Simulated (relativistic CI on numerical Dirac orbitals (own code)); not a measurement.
Energy levels of Fl⁵⁵⁺

Method of calculation: Dirac-Coulomb-Breit CI, KLI orbitals optimised for each configuration, model QED, unscaled Slater integrals (own radial code, finite nucleus).

Configuration list (outside the closed core [Ar] 3d10): 4s2 4p6 4d10 4f13, 4s2 4p6 4d9 4f14, 4s2 4p6 4d10 4f12 5s, 4s2 4p6 4d10 4f11 5s2, 4s2 4p5 4d10 4f14, 4s2 4p6 4d10 4f12 5p, 4s2 4p6 4d10 4f11 5s 5p, 4s2 4p6 4d9 4f13 5s, 4s2 4p6 4d9 4f12 5s2, 4s2 4p6 4d10 4f12 5d, 4s2 4p6 4d10 4f11 5s 5d, 4s2 4p6 4d8 4f14 5s, 4s2 4p6 4d10 4f11 5p2, 4s 4p6 4d10 4f14, 4s2 4p6 4d9 4f13 5p, 4s2 4p6 4d9 4f12 5s 5p, 4s2 4p6 4d10 4f12 5f, 4s2 4p6 4d10 4f11 5p 5d, 4s2 4p6 4d8 4f14 5p, 4s2 4p6 4d8 4f13 5s2, 4s2 4p6 4d10 4f12 6s, 4s2 4p6 4d10 4f12 5g, 4s2 4p6 4d9 4f12 5p2, 4s2 4p5 4d10 4f12 5s2, 4s2 4p6 4d10 4f11 5d2, 4s2 4p6 4d9 4f13 5d, 4s2 4p6 4d8 4f14 5d, 4s2 4p6 4d10 4f12 6p, 4s2 4p5 4d9 4f14 5s, 4s2 4p5 4d10 4f13 5s, 4s2 4p6 4d10 4f12 6d, 4s2 4p6 4d9 4f13 6s, 4s2 4p6 4d10 4f12 7s, 4p6 4d10 4f14 5s. Levels of other configurations are missing.

The lowest level is 4s2 4p6 4d10 4f13 2F°_7/2, with 100 % of that term; Hund's rules for 4s2 4p6 4d10 4f13 give 2F° with J = 7/2, in agreement.

```tsv
No.	Configuration	Term	J	E (Ry)	%	jj configuration (%)
1	4s2 4p6 4d10 4f13	2F°	7/2	0.0000	100	4f7/2^7 (100)
2	4s2 4p6 4d10 4f13	2F°	5/2	3.0961	100	4f5/2^5 4f7/2^8 (100)
3	4f12(3H) 5s	4H	13/2	32.6627	92	4f7/2^6 5s (99)
4	4f12(3H) 5s	2H	11/2	32.8362	62	4f7/2^6 5s (99)
5	4f12(3F) 5s	4F	9/2	32.8469	62	4f7/2^6 5s (100)
6	4f12(3F) 5s	2F	7/2	32.9595	42	4f7/2^6 5s (100)
7	4f12(1D) 5s	2D	5/2	33.5138	52	4f7/2^6 5s (99)
8	4f12(1D) 5s	2D	3/2	33.5560	53	4f7/2^6 5s (99)
9	4f12(1S) 5s	2S	1/2	34.5664	45	4f7/2^6 5s (98)
10	4f12(3H) 5s	4H	11/2	35.7544	70	4f5/2^5 4f7/2^7 5s (100)
11	4f12(3H) 5s	4H	9/2	35.7582	72	4f5/2^5 4f7/2^7 5s (100)
12	4f12(3F) 5s	4F	7/2	35.9278	63	4f5/2^5 4f7/2^7 5s (100)
13	4f12(1G) 5s	2G	9/2	35.9785	38	4f5/2^5 4f7/2^7 5s (100)
14	4f12(3F) 5s	4F	5/2	36.0458	65	4f5/2^5 4f7/2^7 5s (100)
15	4f12(3F) 5s	2F	7/2	36.0744	55	4f5/2^5 4f7/2^7 5s (100)
16	4f12(3P) 5s	4P	5/2	36.5696	55	4f5/2^5 4f7/2^7 5s (99)
17	4f12(3F) 5s	4F	3/2	36.6097	36	4f5/2^5 4f7/2^7 5s (97)
18	4f12(1I) 5s	2I	13/2	36.6836	92	4f5/2^5 4f7/2^7 5s (99)
19	4f12(1I) 5s	2I	11/2	36.6999	91	4f5/2^5 4f7/2^7 5s (99)
20	4f12(3P) 5s	4P	3/2	36.9367	65	4f5/2^5 4f7/2^7 5s (99)
21	4f12(3P) 5s	2P	1/2	37.0556	68	4f5/2^5 4f7/2^7 5s (100)
22	4f12(3H) 5s	4H	7/2	38.9099	70	4f5/2^4 4f7/2^8 5s (100)
23	4f12(3H) 5s	2H	9/2	39.0238	47	4f5/2^4 4f7/2^8 5s (100)
24	4f12(1D) 5s	2D	3/2	39.4792	43	4f5/2^4 4f7/2^8 5s (98)
25	4f12(1D) 5s	2D	5/2	39.5187	42	4f5/2^4 4f7/2^8 5s (99)
26	4s2 4p6 4d9 4f14	2D	5/2	40.0266	100	4d5/2^5 (100)
27	4f12(1S) 5s	2S	1/2	40.7982	54	4f5/2^4 4f7/2^8 5s (98)
28	4f12(3H) 5p	4G°	11/2	41.3699	55	4f7/2^6 5p1/2 (99)
29	4f12(3H) 5p	2I°	13/2	41.4774	43	4f7/2^6 5p1/2 (99)
30	4f12(1G) 5p	2F°	7/2	41.5457	32	4f7/2^6 5p1/2 (100)
31	4f12(3F) 5p	2G°	9/2	41.6207	36	4f7/2^6 5p1/2 (100)
32	4f12(1D) 5p	2D°	3/2	42.1954	35	4f7/2^6 5p1/2 (99)
33	4f12(1D) 5p	2F°	5/2	42.2374	45	4f7/2^6 5p1/2 (99)
34	4f12(1S) 5p	2P°	1/2	43.2545	58	4f7/2^6 5p1/2 (98)
35	4f12(3H) 5p	4I°	11/2	44.4541	52	4f5/2^5 4f7/2^7 5p1/2 (100)
36	4f12(3H) 5p	4H°	9/2	44.4758	32	4f5/2^5 4f7/2^7 5p1/2 (100)
37	4f12(3F) 5p	4G°	7/2	44.6318	30	4f5/2^5 4f7/2^7 5p1/2 (100)
38	4f12(1G) 5p	2H°	9/2	44.7140	35	4f5/2^5 4f7/2^7 5p1/2 (100)
39	4f12(3F) 5p	4F°	5/2	44.7261	39	4f5/2^5 4f7/2^7 5p1/2 (100)
40	4f12(3F) 5p	2F°	7/2	44.8255	32	4f5/2^5 4f7/2^7 5p1/2 (100)
41	4f12(3P) 5p	4P°	3/2	45.2490	25	4f5/2^5 4f7/2^7 5p1/2 (98)
42	4f12(3P) 5p	2D°	5/2	45.3408	28	4f5/2^5 4f7/2^7 5p1/2 (98)
43	4f12(1I) 5p	2K°	13/2	45.3719	67	4f5/2^5 4f7/2^7 5p1/2 (99)
44	4f12(1I) 5p	2H°	11/2	45.4483	59	4f5/2^5 4f7/2^7 5p1/2 (99)
45	4f12(3P) 5p	4P°	1/2	45.5744	51	4f5/2^5 4f7/2^7 5p1/2 (100)
```

Energies count from the lowest computed level; ° marks odd parity. Percentages are summed over parent terms; the parents shown are those of the largest component, closed shells are left out there. Filled j subshells are mostly left out of the jj labels.

The mean weight of the leading LS term, summed over parents, in these 45 levels is 55 %, and that of the leading jj configuration (from the same eigenvectors) 99 %, so jj coupling describes them better and the LS labels are nominal.

At this charge energies of transitions that change n are usually good to better than 1 %, and those within a shell (Δn = 0) to a few per cent.

LS names give the leading component of a level, which can be under half, so a name can repeat, a term be missing and a line seem to break the LS rules.

The run behind this took 14 s on one thread (processor not recorded).
